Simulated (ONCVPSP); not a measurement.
## Transferability test, ONCV potential for No (Z = 102)

ONCVPSP 4.0.1 input, shortened (lines: element, Z, core and valence counts, functional; n l f; lmax; l rc ep ncon nbas qcut; lloc lpopt rc5 dvloc0; l nproj debl; icmod fcfact rcfact), LDA (Perdew-Wang 92), scalar-relativistic:

```
  No 102.00   13    3  -001012      upf
    1    0    2.00
    2    0    2.00
    2    1    6.00
    3    0    2.00
    3    1    6.00
    3    2   10.00
    4    0    2.00
    4    1    6.00
    4    2   10.00
    4    3   14.00
    5    0    2.00
    5    1    6.00
    5    2   10.00
    5    3   14.00
    6    0    2.00
    6    1    6.00
    3
    0    1.65    0.00    4    7    6.20
    1    1.50    0.00    5    9    5.40
    2    1.40    0.12    4    7    6.60
    3    0.90    0.00    4    8   14.00
    3    5    0.90    0.00
    0    3    1.20
    1    1    2.80
    2    1    0.40
    3    0    2.00
    1    0.15    0.00
```

In the s channel the program set the typed energies aside and used -2.928, 0.250, 1.450 Ha. In the d channel the program set the typed energies aside and used 0.050 Ha.

Energies are relative to the spin-unpolarised reference configuration 5f14 6s2 6p6; without spin polarisation the order of configurations can differ from experiment. Not all tests gave a result: 1 of 4 tests not solved or not reliable.

```json
{"valence configuration": "5f14 6s2 6p6 7s2", "charge": "0", "ΔE all-electron (eV)": "-20.365", "error AE − PS (meV)": "+15"}
{"valence configuration": "5f14 6s2 6p6 7s1", "charge": "+1", "ΔE all-electron (eV)": "-13.203", "error AE − PS (meV)": "+9.6"}
{"valence configuration": "5f13 6s2 6p6", "charge": "+3", "ΔE all-electron (eV)": "28.986", "error AE − PS (meV)": "+29"}
```

Levels in the configuration 5f14 6s2 6p6 7s1:

```json
{"level": "5f", "all-electron (eV)": "-13.056", "pseudo (eV)": "-13.050"}
{"level": "6s", "all-electron (eV)": "-71.474", "pseudo (eV)": "-71.478"}
{"level": "6p", "all-electron (eV)": "-32.984", "pseudo (eV)": "-32.984"}
{"level": "7s", "all-electron (eV)": "-10.116", "pseudo (eV)": "-10.116"}
```

Note: ghosts flagged at negative energy: s at -355.9 eV, p at -280.4 eV, d at -77.2 eV; no localised positive-energy state flagged. A true bound ghost makes a file unfit for plane-wave use.

The ONCVPSP run behind this took 5.8 s (wall time) on one thread (processor not recorded).
